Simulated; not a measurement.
A made-up structure of CH3BOS, singlet:

```
atom    x (Å)    y (Å)    z (Å)
  B1   0.0873   0.9540   1.2505
  S2  -0.2934  -0.9433   0.7920
  C3  -0.0985  -0.9922  -1.2247
  O4   0.2127   0.0314  -2.0142
  H5   0.0230   1.2563   2.5476
  H6   0.3822   1.8300   0.2945
  H7  -0.3133  -2.1361  -1.6455
```

It is relaxed with PBE-D4/def2-SVP and then PBE0-D4/def2-TZVP. Atoms count as bonded within 1.22 times the sum of their covalent radii (H–H: 0.88 Å). The end point is not checked to be a true minimum.

Q: Does its bonding change? (Judge from chemistry; the calculation decides.)

A: By the calculation: No: no bond forms or breaks.

Where it ends: The first stage lowers the energy by 1.65 eV in 6 steps. It ends as CH₃BOS ([BH2][S][CH][O]):
```tsv
atom	x (Å)	y (Å)	z (Å)
B1	0.0779	0.8518	1.1165
S2	-0.2621	-0.8421	0.7069
C3	-0.0880	-0.8859	-1.0937
O4	0.1898	0.0279	-1.7987
H5	0.0203	1.1213	2.2747
H6	0.3415	1.6345	0.2634
H7	-0.2794	-1.9075	-1.4691
```

Labels in which every atom is bracketed show which atoms are joined, not bond orders.

For scale, one of the runs: PBE0-D4/def2-TZVP relaxation, 148 basis functions, launched by `dft run in.yaml --threads 2 --pin off --events-out ev --progress --plain --max-ram 4352MiB`. Hardware: 2 CPU threads of an Arm Neoverse V1, shared host. Wall time about 30 s.
